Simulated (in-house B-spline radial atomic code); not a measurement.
Whole-atom quantities along the 27-electron series, configuration [Ar] 3d9. Computed with a radial B-spline atomic code at the basis-set limit: non-relativistic Hartree-Fock, average of the configuration, point nuclei.

This level leaves out relativity, spin-orbit splitting included, which matters for heavy ions.

```csv
ion,Z,E/Z² (Eh),Σ<r²> (bohr²),n(0)/Z³ (bohr⁻³),Lamb diamagnetic shielding (ppm),repulsion over attraction
Fr60+,87,-2.5599,0.52368,0.71669,8461.76,0.065633
Ra61+,88,-2.564,0.5098,0.71693,8566.31,0.064936
Ac62+,89,-2.568,0.49647,0.71717,8670.85,0.064253
Th63+,90,-2.5719,0.48365,0.7174,8775.4,0.063585
Pa64+,91,-2.5757,0.47133,0.71763,8879.94,0.062929
U65+,92,-2.5795,0.45947,0.71785,8984.48,0.062287
Np66+,93,-2.5832,0.44806,0.71807,9089.02,0.061658
Pu67+,94,-2.5868,0.43707,0.71828,9193.57,0.061042
Am68+,95,-2.5903,0.42648,0.71849,9298.11,0.060437
```

With what power of Z does the column «Σ<r²> (bohr²)» change over this range?

A fit of the logarithm of its size against log Z from Z = 87 to 95 has slope -2.33. Unscreened non-relativistic hydrogenic orbitals would give -2.

Cost: 9 timed runs behind this needed 0.04 to 0.05 s of wall time each (median 0.05 s), on one thread (processor not recorded).
